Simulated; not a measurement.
`C[N](C)[Hf]([F])([SeH])[N](C)C` + `CNC` → `C[N](C)[Hf]([SeH])([N](C)C)[N](C)C` + H–F  (ligand exchange at the Hf–F bond)

Isolated molecules relaxed with PBE0-D4/def2-TZVP; ΔE leaves out vibrations. CBS: MP2 limit from def2 TZ/QZ plus the TZ coupled-cluster correction, frozen cores. This one scheme is used for every species. Functionals use def2-TZVPP. def2 core potentials past Kr. For Hf, Se outer-core shells are correlated without core-valence functions, which leaves a few kJ/mol of doubt a bond. Scalar relativity is left out up to krypton. One conformer a species, not always the lowest.

```csv
level,ΔE (kJ/mol)
PBE0,127.3
CCSD/def2-SVP,118.2
```

(1) What does CCSD(T)/CBS give? (An estimate is asked.)

Largest T1 diagnostic among the species: 0.014.

Answers

(1) Computed: +102.9 kJ/mol. The listed levels differ from it by 24.4, 15.3 kJ/mol.

Leaving LDA and LC-ωPBE aside and taking each functional with its dispersion term where it has one, the values, not all of them listed here, spread over 13.6 kJ/mol, from revPBE-D4 to CAM-B3LYP-D4. LDA lies −16.4 kJ/mol from PBE without D4. The D4 term adds −19.1 kJ/mol with B3LYP and −12.4 kJ/mol with PBE0; it sums over pairs of atoms, weighted by their polarisabilities, and B3LYP, whose exchange is more repulsive, gets the larger term. In def2-TZVPP, CCSD(T) changes the Hartree–Fock value by −46.6 kJ/mol (the triples alone add −7.6 kJ/mol) and MP2 changes it by −53.5 kJ/mol.

B3LYP here is the variant with VWN-RPA as its local correlation; programs differ in this.

CCSD(T)/CBS has its own doubt, a few kJ/mol and more with outer-core shells, so smaller differences from it don't rank the levels.

Wall times of runs on species here (2 to 30 atoms): revPBE-D4/def2-TZVPP single point (4 runs), 0.15 to 7.5 s each on 2 to 11 threads, plus one NVIDIA H100 GPU for 2 of the runs; PBE0-D4/def2-TZVP relaxation (4 runs), 0.76 s to 2.2 min each on 2 to 11 threads, plus one NVIDIA H100 GPU for 2 of the runs. The processor was AMD EPYC 7R13 (where recorded). Some hosts and some GPUs were shared, so the times are rough. The program was a development build.
